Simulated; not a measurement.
Born–Oppenheimer molecular dynamics of C2H8AsN (12 atoms, charge 0, multiplicity 1). It starts at the highest image of a converged band. Of that band: Neighbouring images differ by up to 1.8 eV, so the band resolves the path poorly. A vibrational analysis at the climbing image gives one clearly imaginary mode, 1083i cm⁻¹: a first-order saddle point.

Level of theory: RKS PBE-D4/def2-SVP.

```
ensemble                      : NVE (velocity Verlet)
time step                     : 0.5 fs
steps asked                   : 200
starting velocities drawn for : 300 K
seed                          : 6251
```

First frame:

```xyz
12
Properties=species:S:1:pos:R:3
C -0.022 1.779 -0.352
C -0.595 0.421 0.040
As 0.707 -1.032 0.114
N -0.359 -2.436 0.632
H -0.802 2.566 -0.302
H 0.801 2.090 0.325
H 0.379 1.774 -1.385
H -1.051 0.427 1.054
H -1.382 0.067 -0.655
H 1.747 -0.412 1.152
H 0.409 -2.040 -1.024
H 0.246 -3.260 0.434
```

(1) What does the run give?

(2) What happens to the structure?

(3) How do temperature and energy run in time?

Answers

(1) All steps were run.

```json
{
 "steps done": "200",
 "time covered": "100 fs",
 "mean temperature over the second half": "1487 K",
 "spread of the potential energy over the second half": "59.2 meV per atom",
 "mean potential energy of the second half above the start": "-128.2 meV per atom"
}
```

The conserved energy stayed within 3.6 meV per atom of its start (net change 2.1 meV per atom), so there is no drift, though single steps change it by up to 52 meV in the whole system, a sign of fast motions only just resolved. The system heated up, since it started high on the potential surface and ran downhill. A run of 0.1 ps of so small a system gives no equilibrium averages. The orbitals stay closed-shell, which can raise the energy where a bond breaks towards radicals; this wasn't checked here.

(2) The step under study would form As3–H11 and break N4–H11. These pairs go: As3–H11 1.55 → 2.34 Å, N4–H11 1.87 → 0.84 Å. In the last frame they stand as before the step (other bonds may differ from the relaxed reactants and products). These pairs come and go: their bonding changes 18 times, last at 97 of 100 fs, so the outcome isn't settled. It ends as one piece, C2H8AsN. Pairs count as bonded within 1.25 times the sum of covalent radii (0.12 Å more for H–H). Another seed would give other details.

(3) 
```tsv
time (fs)	T (K)	potential energy less start (eV)	conserved less start (meV/atom)
0.0	300	0.000	0.00
3.0	173	0.166	0.15
6.0	178	0.159	0.08
9.0	313	-0.015	0.19
12.0	928	-0.808	0.31
15.0	2226	-2.504	-1.27
18.0	2661	-3.070	-1.51
21.0	1531	-1.589	0.21
24.0	1468	-1.506	0.25
27.0	1925	-2.130	-2.50
30.0	1792	-1.945	-1.36
33.0	757	-0.588	0.18
36.0	899	-0.771	0.24
39.0	2047	-2.273	-1.22
42.0	1840	-2.002	-0.97
45.0	985	-0.883	0.22
48.0	995	-0.896	0.24
51.0	1786	-1.939	-1.47
54.0	2197	-2.471	-1.59
57.0	949	-0.836	0.23
60.0	563	-0.337	0.20
63.0	1357	-1.374	-0.58
66.0	1515	-1.581	-0.90
69.0	1584	-1.658	0.17
72.0	1453	-1.487	0.26
75.0	2415	-2.773	-3.19
78.0	2284	-2.597	-2.69
81.0	751	-0.579	0.27
84.0	588	-0.369	0.30
87.0	1841	-2.020	-2.32
90.0	2458	-2.828	-3.19
93.0	1706	-1.816	0.14
96.0	1379	-1.392	0.25
99.0	1888	-2.082	-2.49
```

The run took 7.2 min on 2 threads of Arm Neoverse V1, with other jobs on the host, peak memory 0.17 GiB.
